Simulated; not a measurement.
(iPr2Al-mu-Cl)2 (C12H28Al2Cl2). The state is a singlet with charge 0. Geometry r2SCAN-D4/def2-SVP, basis def2-TZVP.

Cartesian coordinates in Å:
```
Al 0.5048 1.2298 -0.7582
C 0.0122 2.9288 0.1025
C -1.0157 3.7030 -0.7364
C 1.2617 3.7810 0.3741
C 1.6473 1.0627 -2.3538
C 3.1315 1.1365 -1.9530
C 1.3823 -0.1520 -3.2508
Cl -1.4292 -0.0723 -0.9653
Al -0.7275 -1.3881 0.8374
C -0.4189 -3.2239 0.2060
C 0.4620 -3.3370 -1.0434
C -1.7640 -3.9419 0.0070
C -1.7710 -0.8988 2.4310
C -1.2225 -1.6466 3.6581
C -1.8764 0.6065 2.7000
Cl 1.3027 -0.2328 0.8908
H -0.4550 2.6855 1.0763
H -0.6195 3.9596 -1.7361
H -1.9468 3.1310 -0.8893
H -1.2953 4.6587 -0.2543
H 1.0033 4.7326 0.8759
H 1.9919 3.2630 1.0199
H 1.7832 4.0503 -0.5623
H 1.4157 1.9787 -2.9401
H 3.3688 2.0318 -1.3518
H 3.4305 0.2549 -1.3584
H 3.7883 1.1611 -2.8426
H 2.0291 -0.1382 -4.1478
H 0.3366 -0.2015 -3.5981
H 1.5926 -1.0968 -2.7198
H 0.1103 -3.7272 1.0436
H 1.4513 -2.8715 -0.8990
H 0.6331 -4.3925 -1.3260
H -0.0089 -2.8444 -1.9122
H -2.3887 -3.9312 0.9172
H -1.6209 -5.0016 -0.2759
H -2.3554 -3.4763 -0.8024
H -2.7949 -1.2823 2.2328
H -1.8327 -1.4511 4.5597
H -0.1921 -1.3271 3.8990
H -1.2011 -2.7407 3.5127
H -0.8836 1.0488 2.8972
H -2.3166 1.1532 1.8492
H -2.5028 0.8182 3.5866
```

```json
{"run": "A", "HOMO (eV)": "-5.90", "LUMO (eV)": "-0.56"}
{"run": "B", "HOMO (eV)": "-5.79", "LUMO (eV)": "-0.41"}
{"run": "C", "HOMO (eV)": "-5.57", "LUMO (eV)": "-0.75"}
{"run": "D", "HOMO (eV)": "-6.76", "LUMO (eV)": "0.06"}
{"run": "E", "HOMO (eV)": "-8.93", "LUMO (eV)": "1.63"}
```

Single mean-field runs in def2-TZVP are fitted with def2-universal-jkfit.

Q: The runs used B97M-V, PBE, PBE0, r2SCAN, ωB97M-V. Estimate which is which.

A: A B97M-V (0 % exact exchange); B r2SCAN (0 % exact exchange); C PBE (0 % exact exchange); D PBE0 (25 % exact exchange); E ωB97M-V (range-separated). Exact exchange lowers occupied and raises empty levels; among semilocal functionals meta-GGAs tend to open the gap a little, and such runs are hard to tell apart. The gap grows from 4.82 eV (PBE) to 10.57 eV (ωB97M-V).

Cost: 5 timed runs behind this (inputs of 44 atoms) needed 4.7 to 13 s of wall time each (median 6.5 s), on one NVIDIA H100 GPU, with 2 threads of AMD EPYC 7R13. Among them: r2SCAN-D4/def2-TZVP single point, 6.5 s; B97M-V/def2-TZVP single point, 7.5 s; wB97M-V/def2-TZVP single point, 13 s. Launch command: `dft run in.yaml --threads 2 --pin off --events-out ev --progress --plain --max-ram 32768MiB --backend cuda --devices 0, --max-vram 18GiB`. The times give a sense of scale, and aren't a controlled comparison. The hosts and some GPUs were shared, so the times are rough. The program was a development build.
